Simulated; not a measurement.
Reactions of `[CH3][Sb]([OH])[GaH2]`.

Computed with an electronic-structure code on PBE0-D4/def2-TZVP structures; ΔE is electronic, products minus reactants. CBS: MP2 limit from def2 TZ/QZ plus the TZ coupled-cluster correction, frozen cores. This one scheme is used for every species, atoms too. DFT in def2-TZVPP. Open shells (•) are unrestricted, without spin–orbit coupling. Spin–orbit coupling would lower the free atoms: a little for C, O; clearly for Ga. def2 core potentials past Kr. Bonds to Ga, I, Sb, Te are less sure, by a few kJ/mol each and by 10 to 20 or more in all where they break to atoms, as the def2 sets lack core-valence functions. Scalar relativity is left out up to krypton. One conformer a species, not always the lowest. Close contacts that the SMILES don't draw, and that count in the energies: Ga···O 2.20 Å in `O[Si](O)(O)[O][GaH2]`.

```tsv
reaction	MP2/CBS(def2) (kcal/mol)	PBE0-D4 (kcal/mol)
`[CH3][Sb]([OH])[GaH2]` + HI → `[GaH2][I]` + `[CH3][SbH][OH]`	-23.3	-21.7
`[CH3][Sb]([OH])[GaH2]` → C• + Ga• + 6 H• + O• + Sb•	719.1	705.9
`[CH3][Sb]([OH])[GaH2]` + `C1=NC1` → `[GaH2][C]1=NC1` + `[CH3][SbH][OH]`	7.1	8.3
`[CH3][Sb]([OH])[GaH2]` + `CB(N)[TeH]` → `C[B]([GaH2])[TeH]` + `[CH3][Sb]([NH2])[OH]`	37.1	39.8
`[CH3][Sb]([OH])[GaH2]` + H–F → `[F][GaH2]` + `[CH3][SbH][OH]`	-9.8	-9.8
`[CH3][Sb]([OH])[GaH2]` + `O[Si](O)(O)O` → `O[Si](O)(O)[O][GaH2]` + `[CH3][SbH][OH]`	-11.0	-8.7
`[CH3][Sb]([OH])[GaH2]` + CH₃NH₂ → `[CH3][Sb]([NH2])[OH]` + `[CH3][GaH2]`	-11.6	-5.8
`[CH3][Sb]([OH])[GaH2]` + CH₄ → `[CH3][Sb]([CH3])[OH]` + `[GaH3]`	15.5	17.7
`[CH3][Sb]([OH])[GaH2]` + `C[SiH](N)O` → `C[SiH](O)[GaH2]` + `[CH3][Sb]([NH2])[OH]`	25.8	25.2
`[CH3][Sb]([OH])[GaH2]` + NH₃ → `[CH3][Sb]([NH2])[OH]` + `[GaH3]`	9.6	12.0
```

Q: Give the CCSD(T)/CBS values in the same order. (Estimate.)

A: The calculation gave: -22.4, 716.8, 6.9, 36.4, -10.7, -11.3, -10.0, 15.5, 24.7, 9.7 kcal/mol.

Largest T1 diagnostic: 0.014, for `[F][GaH2]`.

Wall-clock times of runs on species here (2 to 11 atoms): PBE0-D4/def2-TZVPP single point (21 runs), 0.15 to 14 s each on 2 to 4 threads, plus one NVIDIA H100 GPU for one of the runs; PBE0-D4/def2-TZVP vibrational analysis (19 runs), 1.2 s to 4.6 min each on 2 to 4 threads, plus one NVIDIA H100 GPU for one of the runs. They ran on various AMD EPYC, Arm Neoverse and Intel Xeon processors (where recorded). Some hosts and some GPUs were shared with other jobs. The program was a development build.
